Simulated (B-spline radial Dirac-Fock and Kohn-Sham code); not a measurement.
**The Y-like isoelectronic sequence (39 electrons), Z = 82 to 93**

Model: ΔSCF Dirac-Fock with Breit, self-energy and vacuum polarisation, finite nucleus, configuration average. Program: a radial B-spline solver. Binding energies in eV, tabulated ground configurations ([Kr] 4d3 throughout). No correlation.

| ion | 3p1/2 | 3d3/2 | 3d5/2 | 4p1/2 | outermost level | NIST ionisation energy |
| --- | --- | --- | --- | --- | --- | --- |
| Pb⁴³⁺ | 5573.7 | 4602.0 | 4496.6 | 2515.8 | 2144.4 (4d) | 2163 ± 4 |
| Bi⁴⁴⁺ | 5787.6 | 4775.9 | 4664.1 | 2620.8 | 2233.3 (4d) | 2253 ± 4 |
| Po⁴⁵⁺ | 6006.5 | 4953.1 | 4834.7 | 2728.2 | 2323.9 (4d) | 2345 ± 4 |
| At⁴⁶⁺ | 6230.6 | 5133.6 | 5008.2 | 2838.1 | 2416.3 (4d) | 2439 ± 4 |
| Rn⁴⁷⁺ | 6459.8 | 5317.4 | 5184.8 | 2950.5 | 2510.5 (4d) | 2535 ± 4 |
| Fr⁴⁸⁺ | 6694.4 | 5504.4 | 5364.3 | 3065.4 | 2606.5 (4d) | 2631 ± 4 |
| Ra⁴⁹⁺ | 6934.3 | 5694.9 | 5546.8 | 3183.0 | 2704.3 (4d) | 2731 ± 4 |
| Ac⁵⁰⁺ | 7179.8 | 5888.6 | 5732.4 | 3303.2 | 2803.8 (4d) | 2833 ± 4 |
| Th⁵¹⁺ | 7430.8 | 6085.7 | 5920.9 | 3426.0 | 2905.1 (4d) | 2935 ± 4 |
| Pa⁵²⁺ | ? | ? | ? | ? | ? | ? |
| U⁵³⁺ | 7950.3 | 6489.8 | 6306.9 | 3680.0 | 3113.2 (4d) | 3147 ± 5 |
| Np⁵⁴⁺ | 8219.0 | 6697.0 | 6504.4 | 3811.2 | 3219.9 (4d) | 3255 ± 5 |

**Question.** Fill in the row of Pa⁵²⁺.

**Answer.** 3p1/2 7687.6, 3d3/2 6286.1, 3d5/2 6112.4, 4p1/2 3551.7, outermost 3008.3 (4d), NIST 3040 ± 4 eV.

NIST's values are for the lowest levels; a dash marks a value that is missing or belongs to another shell. Their kind here: theoretical. Where a p, d or f shell is open in either ion the computed value averages over both j values and all terms, while the table refers to the lowest levels; that difference holds spin-orbit splitting (largest in heavy or highly charged ions), term energies where several electrons share open shells, and correlation, and it can reach 10 % or more.
